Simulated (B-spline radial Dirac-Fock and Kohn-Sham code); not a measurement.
**Elastic scattering of 577 eV electrons by the Th atom**

These are calculated numbers from a radial B-spline solver; the model is relativistic (Dirac) partial waves in the static field of the Dirac-Fock atom with Furness-McCarthy exchange, without polarisation or absorption potentials.

| θ (°) | dσ/dΩ (Å²/sr) | Sherman function |
| --- | --- | --- |
| 5 | 47.6 | 0.001 |
| 10 | 10.6 | 0.003 |
| 15 | 3.63 | 0.006 |
| 20 | 1.73 | 0.001 |
| 25 | 0.864 | -0.018 |
| 30 | 0.406 | -0.051 |
| 35 | 0.222 | -0.064 |
| 40 | 0.207 | -0.002 |
| 45 | 0.249 | 0.058 |
| 50 | 0.262 | 0.093 |
| 55 | 0.217 | 0.124 |
| 60 | 0.132 | 0.167 |
| 65 | 0.0486 | 0.251 |
| 70 | 0.00522 | 0.232 |
| 75 | 0.0157 | -0.485 |
| 80 | 0.0661 | -0.185 |
| 85 | 0.125 | -0.100 |
| 90 | 0.160 | -0.059 |
| 95 | 0.154 | -0.034 |
| 100 | 0.112 | -0.016 |
| 105 | 0.0574 | -0.010 |
| 110 | 0.0163 | -0.108 |
| 115 | 0.00732 | -0.640 |
| 120 | 0.0313 | -0.261 |
| 125 | 0.0722 | -0.151 |
| 130 | 0.106 | -0.113 |
| 135 | 0.114 | -0.099 |
| 140 | 0.0901 | -0.098 |
| 145 | 0.0476 | -0.117 |
| 150 | 0.0105 | -0.216 |
| 155 | 0.00353 | 0.118 |
| 160 | 0.0394 | 0.053 |
| 165 | 0.112 | 0.024 |
| 170 | 0.199 | 0.012 |
| 175 | 0.269 | 0.005 |

The total elastic cross section is 6.10 Å², the first transport cross section 1.11 Å² and the second, weighted with (3/2) sin²θ, 1.45 Å². The mean deflection is ⟨1 − cos θ⟩ = 0.181, and 7.8 % of the collisions scatter beyond 90°.

On this grid of angles the cross section has minima near 40°, 70°, 115°, 155°, from interference among the few low partial waves with large phase shifts.

Phase shifts modulo π (rad) for κ = −1 to −5: 0.077, 0.912, -1.379, -0.696, 0.106.
